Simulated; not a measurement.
# Which is lower?

The two ends of one reaction step of CH₆ClSSi (charge -1), closed shell (PBE0-D4/def2-TZVPD).

A:

Cl1  (-1.073, -1.771, -1.778)
C2  (-0.833, -0.574, -0.417)
Si3  (0.859, 0.307, -0.383)
S4  (-0.280, 1.391, 1.783)
H5  (-1.637, 0.153, -0.505)
H6  (-0.995, -1.133, 0.502)
H7  (0.917, 1.756, -0.734)
H8  (1.873, -0.196, 0.588)
H9  (1.451, -0.271, -1.674)
H10  (-0.282, 0.338, 2.619)
(Å)

B:

```xyz
10
angstrom
Cl -0.7006 -1.0105 -2.4651
C -0.8514 -0.2175 0.4231
Si 0.7239 0.1137 -0.6002
S -0.8070 0.3145 2.1583
H -1.6796 0.2780 -0.0835
H -1.0488 -1.2885 0.3803
H 0.7212 1.2429 -1.5676
H 1.5632 0.7812 0.5158
H 1.6333 -1.0247 -0.8973
H 0.4457 0.8108 2.1361
```

Program: an electronic-structure code. Basis: def2-TZVPPD. Cores are frozen in the correlated methods. B3LYP uses VWN-RPA correlation.

Which structure is lower at CCSD(T), and by how much? (Judge from chemistry; the value comes from the calculation.)

Computed: B, by 20.20 kcal/mol (electronic energy, against the other). By their contacts, A is a complex of CH₅ClSi ([SiH3][CH2][Cl]) + HS, total charge -1 and B is a complex of CH₆SSi ([SiH3][CH2][SH]) + Cl, total charge -1.

All methods give the same order:

```tsv
method	E(B) − E(A) (kcal/mol)
SPW92	-20.56
PBE-D4	-19.29
BLYP-D4	-18.93
r2SCAN-D4	-20.20
B97M-V	-20.63
PBE0-D4	-20.51
B3LYP-D4	-20.08
r2SCAN0-D4	-21.03
BHLYP-D4	-21.31
CAM-B3LYP-D4	-21.28
wB97X-V	-21.41
wB97M-V	-21.09
B2PLYP	-20.44
PBE-QIDH	-21.32
RPA on PBE	-19.10
HF	-21.32
MP2	-21.08
CCSD	-20.58
CCSD(T)	-20.20
```

T1 diagnostic: at most 0.012.

Labels in which every atom is bracketed show which atoms are joined, not bond orders.

For scale, one of the runs: CCSD(T)/def2-TZVPPD, 289 basis functions, launched by `dft run in.yaml --threads 8 --pin off --events-out ev --progress --plain --max-ram 19148MiB`. Time: 110 s of wall clock on 8 CPU threads of an Arm Neoverse V2; the host was shared. Peak host memory: 8.2 GiB.
